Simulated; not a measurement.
A set of 12 reactions (carbene extrusion), with CCSD(T)/CBS values in kJ/mol:

```csv
reaction,ΔE
`C=[C]([AlH2])SC` → `[CH2]` (triplet) + `C=[C]([AlH2])S`,428.0
`BCB(C)Cl` → `BB(C)Cl` + `[CH2]` (triplet),517.5
`C[SiH](Cl)[SbH2]` → `[CH2]` (triplet) + `Cl[SiH2][SbH2]`,487.8
`[BH3-][NH2+]C` → `[BH3-][NH3+]` + `[CH2]` (triplet),414.6
`C[SiH2]CF` → `C[SiH3]` + `[CH]F`,379.9
`CC(C)=C(C)C` → `CC=C(C)C` + `[CH2]` (triplet),423.2
`CC(O)(F)[SeH]` → `[CH2]` (triplet) + `OC(F)[SeH]`,462.3
`C=CCCC=C` → `C=CCC=C` + `[CH2]` (triplet),436.4
`C[Si]1(S)CO1` → `[CH2]` (triplet) + `S[SiH]1CO1`,492.7
`[CH3][SnH2][SiH2]Cl` → `[CH2]` (triplet) + `Cl[SiH2][SnH3]`,466.7
`BCB(C)Cl` → `BCBCl` + `[CH2]` (triplet),488.5
`OCCCF` → `[CH]F` + `CCO`,373.4
```

Isolated molecules relaxed with PBE0-D4/def2-TZVP; ΔE leaves out vibrations. CCSD(T)/CBS is the MP2 limit (def2-TZVPP, def2-QZVPP) plus CCSD(T) − MP2 in def2-TZVPP, frozen cores. This one scheme is used for every species. DFT in def2-TZVPP. B3LYP here is the variant with VWN-RPA as its local correlation; programs differ in this. Triplets are unrestricted, without spin–orbit coupling. Elements past krypton have def2 core potentials. For Sb, Se, Sn outer-core shells are correlated without core-valence functions, which leaves a few kJ/mol of doubt a bond. Scalar relativity is left out up to krypton. One conformer a species, not always the lowest.

Question: Give the mean, mean absolute and largest difference (level minus CCSD(T)/CBS, kJ/mol) for: PBE-D4, r2SCAN-D4, ωB97X-V, B2PLYP, r2SCAN, PBE0, B3LYP, HF/def2-TZVPP, MP2/def2-TZVPP, CCSD/def2-TZVPP, CCSD(T)/def2-TZVPP, HF/def2-QZVPP, SCS-MP2/def2-QZVPP, CCSD/CBS(def2). (An estimate is asked.)

Answer: The calculation gave: 
```csv
level,mean,mean absolute,largest
PBE-D4,6.4,6.5,16.9
r2SCAN-D4,-15.5,22.1,-29.2
ωB97X-V,8.3,8.3,11.6
B2PLYP,-10.4,10.4,-14.6
r2SCAN,-17.6,23.6,-31.1
PBE0,-5.5,11.3,18.2
B3LYP,-19.5,19.5,-24.3
HF/def2-TZVPP,-135.6,135.6,-162.7
MP2/def2-TZVPP,6.0,6.0,20.9
CCSD/def2-TZVPP,-21.8,21.8,-27.6
CCSD(T)/def2-TZVPP,-11.4,11.4,-15.2
HF/def2-QZVPP,-135.7,135.7,-162.9
SCS-MP2/def2-QZVPP,8.9,8.9,11.6
CCSD/CBS(def2),-10.4,10.4,-13.4
```

The largest T1 diagnostic in the set is 0.018, for `[CH]F` (customary mark 0.02).

CCSD(T)/CBS is a level of theory with its own doubt, and the functionals carry their triple-zeta basis error, so these figures describe this set and don't rank the functionals.

Wall-clock times of runs on species here (3 to 18 atoms): PBE-D4/def2-TZVPP single point (25 runs), 0.5 to 9 s each on 2 to 4 threads, plus one NVIDIA H100 GPU for 2 of the runs; CCSD(T)/def2-QZVPP single point (2 runs), 5.5 to 8.5 s each on 2 threads; MP2/def2-QZVPP single point (22 runs), 6 to 69 s each on 2 to 4 threads, plus one NVIDIA H100 GPU for 2 of the runs; PBE0-D4/def2-TZVP vibrational analysis (19 runs), 1.9 s to 5.5 min each on 2 to 4 threads, plus one NVIDIA H100 GPU for one of the runs. They ran on various AMD EPYC and Arm Neoverse processors (where recorded). Some hosts and some GPUs were shared, so the times are rough. The program was a development build.
